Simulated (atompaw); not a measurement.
**How hard is this lawrencium PAW (atompaw) potential?**

atompaw 4.2.0.5 input, output lines left out:

```
Lr 103
LDA-PW scalarrelativistic loggrid 2001 logderivrange -8 5 326
7 7 6 5 0 0
7 1 1
6 2 1
5 3 13
0 0 0
c
c
c
c
c
v
v
c
c
c
c
v
v
c
c
c
v
c
v
3
3.00 2.20 2.60 2.80
n
n
y
0.45
n
y
3.6
n
custom rrkj gramschmidtortho sinc
4 1 troulliermartins
1.90
3.00
1.65
3.00
3.00
3.00
1.20
1.20
```

The pseudo-atom Hamiltonian at the reference potential is diagonalised in spherical Bessel functions j_l(qr) that vanish at 20 bohr, with q² up to the cutoff. All-electron valence levels (Ry): 6s -5.7601, 7s -0.5476, 6p -2.6323, 7p -0.1570, 6d -0.3236, 5f -1.4464.

Task: How do the lowest levels (Ry) of each channel move with the cutoff, and are there ghosts?

Result:

| cutoff (Ry) | s #1 | s #2 | p #1 | p #2 | d #1 | d #2 | f #1 | f #2 | Σ f·Δε (mRy) |
| --- | --- | --- | --- | --- | --- | --- | --- | --- | --- |
| 8 | -5.5294 | -0.5475 | -1.8555 | -0.1569 | -0.3176 | 0.0314 | 0.0850 | 0.1917 | 25036.6 |
| 18 | -5.7593 | -0.5475 | -2.6125 | -0.1570 | -0.3235 | 0.0306 | 0.0849 | 0.1904 | 20027.2 |
| 30 | -5.7599 | -0.5475 | -2.6318 | -0.1570 | -0.3236 | 0.0306 | 0.0332 | 0.0874 | 19238.2 |
| 50 | -5.7601 | -0.5475 | -2.6321 | -0.1570 | -0.3236 | 0.0306 | -1.1726 | 0.0851 | 3561.1 |
| 80 | -5.7601 | -0.5475 | -2.6322 | -0.1570 | -0.3236 | 0.0306 | -1.4323 | 0.0851 | 184.1 |
| 120 | -5.7601 | -0.5475 | -2.6322 | -0.1570 | -0.3236 | 0.0306 | -1.4448 | 0.0851 | 21.0 |
| 180 | -5.7601 | -0.5475 | -2.6322 | -0.1570 | -0.3236 | 0.0306 | -1.4462 | 0.0851 | 3.4 |
| 300 | -5.7601 | -0.5475 | -2.6322 | -0.1570 | -0.3236 | 0.0306 | -1.4464 | 0.0851 | 0.3 |
| 400 | -5.7601 | -0.5475 | -2.6322 | -0.1570 | -0.3236 | 0.0306 | -1.4465 | 0.0851 | 0.0 |

Result: no extra level below or beside the all-electron valence levels (s, p, d, f tested); 10 mRy is reached at 140 Ry and 1 mRy at 230 Ry.

Cost: the atompaw run behind this needed 30 s (wall time) on one thread (processor not recorded).
